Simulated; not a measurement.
Reactions of `OC#C[SeH]`.

Gas-phase electronic energies from the program, PBE0-D4/def2-TZVP geometries. CBS: MP2 limit from def2 TZ/QZ plus the TZ coupled-cluster correction, frozen cores. This one scheme is used for every species, atoms too. DFT in def2-TZVPP. No spin–orbit coupling; open shells (•) take unrestricted orbitals. Spin–orbit coupling would lower the free atoms: a little for C, O; clearly for Se. Elements past krypton have def2 core potentials. Bonds to Se, Sn are less sure, by a few kJ/mol each and by 10 to 20 or more in all where they break to atoms, as the def2 sets lack core-valence functions. Scalar relativity is left out up to krypton. Each species was taken in one conformer, which may not be the lowest.

| reaction | CCSD/CBS(def2) (kcal/mol) | r2SCAN-D4 (kcal/mol) | CCSD(T)/CBS(def2) (kcal/mol) |
| --- | --- | --- | --- |
| `OC#C[SeH]` → 2 C• + 2 H• + O• + Se• | 524.5 | 542.9 | 539.3 |
| `OC#C[SeH]` + NH₃ → `NC#C[SeH]` + H₂O | -11.1 | -10.7 | -11.0 |
| `OC#C[SeH]` + H₂ → `C#CO` + H₂Se | -16.2 | -13.1 | -14.8 |
| `OC#C[SeH]` + `C=CC=[Se]` → `C=CC(=[Se])[SeH]` + `C#CO` | -5.2 | -7.0 | -6.2 |
| `OC#C[SeH]` + H₂ → `C#C[SeH]` + H₂O | -30.4 | -24.0 | -29.6 |
| `OC#C[SeH]` + `[Cl][SnH2][Cl]` → `[Cl][SnH]([Cl])[SeH]` + `C#CO` | -30.6 | -28.1 | -30.5 |
| `OC#C[SeH]` + `F[SiH2]F` → `F[SiH](F)[SeH]` + `C#CO` | -25.4 | -24.8 | -25.2 |
| `OC#C[SeH]` + `[F][AlH2]` → `[F][AlH][SeH]` + `C#CO` | -40.9 | -39.7 | -40.5 |
| `OC#C[SeH]` + `B1[SiH2]S1` → `[SeH][SiH]1BS1` + `C#CO` | -26.5 | -25.4 | -26.6 |
| `OC#C[SeH]` + H₂O → `OC#CO` + H₂Se | 18.5 | 17.0 | 19.2 |

Largest T1 diagnostic: 0.018, for `C=CC=[Se]`.

Wall-clock times of runs on species here (2 to 9 atoms): PBE0-D4/def2-TZVPP single point (19 runs), 0.05 to 4.6 s each; PBE0-D4/def2-TZVP vibrational analysis (19 runs), 0.15 s to 3.8 min each. They ran on 2 to 4 threads of various AMD EPYC, Arm Neoverse and Intel Xeon processors (where recorded). Some hosts were shared, and the program was a development build.
